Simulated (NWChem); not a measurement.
AlPH$_{6}$O; SMILES of its parts P.[OH][AlH2]

```xyz
9

Al    -0.6208     0.9535    -0.0973
H     -1.3192     0.9132     1.3436
H     -1.4750     0.8449    -1.4400
O      0.9138     1.7269    -0.2657
H      1.3871     2.1050     0.4767
P      0.0555    -1.5617    -0.1722
H      0.8748    -2.1652     0.8174
H      0.7532    -2.0192    -1.3190
H     -0.9941    -2.5160    -0.1760
```
Atoms are numbered in this order, from 1.

Program: NWChem. Pople sets run with spherical d functions. All runs use the structure optimised with PBE0/def2-SVP. B3LYP is NWChem's, with the RPA form of VWN correlation. Static field.

### Question
Order these by “isotropic polarisability (bohr³)”, lowest first: B3LYP/6-31+G*; CAM-B3LYP/6-31+G*; PBE/6-31+G*.

### Answer
CAM-B3LYP/6-31+G* (55.4), B3LYP/6-31+G* (56.9), PBE/6-31+G* (60.3)
